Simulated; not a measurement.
Isomers of CH$_{6}$AlBO, relaxed with PBE0-D4/def2-TZVP; electronic energies, one conformer each and not always the lowest. Functionals use def2-TZVPP; CBS adds triple-zeta CCSD(T) − MP2 to the MP2 limit of def2-TZVPP and def2-QZVPP.

**Question.** Order them by energy at frozen-core CCSD(T)/CBS, lowest first. (Best estimate.)
A. `BO[CH2][AlH2]`
B. `B[O][AlH][CH3]`
C. `[BH2][AlH][O]C`

**Answer.** B (0.0 kJ/mol), A (260.7 kJ/mol), C (283.3 kJ/mol).

**Question.** How do B3LYP, B2PLYP, MP2/CBS(def2), ωB97M-V place them (kJ/mol, against `B[O][AlH][CH3]`)? (Estimate.)

**Answer.** The calculation gave: 
| isomer | B3LYP | B2PLYP | MP2/CBS(def2) | ωB97M-V |
| --- | --- | --- | --- | --- |
| `BO[CH2][AlH2]` | 257.4 | 261.9 | 271.2 | 256.7 |
| `[BH2][AlH][O]C` | 283.4 | 287.4 | 297.1 | 287.6 |

B3LYP here is the variant with VWN-RPA as its local correlation; programs differ in this.

Wall times of runs on species here: PBE0-D4/def2-TZVP vibrational analysis (3 runs), 2.2 to 2.4 min each. They ran on 2 threads of Arm Neoverse V1 or Intel Xeon Platinum 8259CL. Shared hosts; development build.
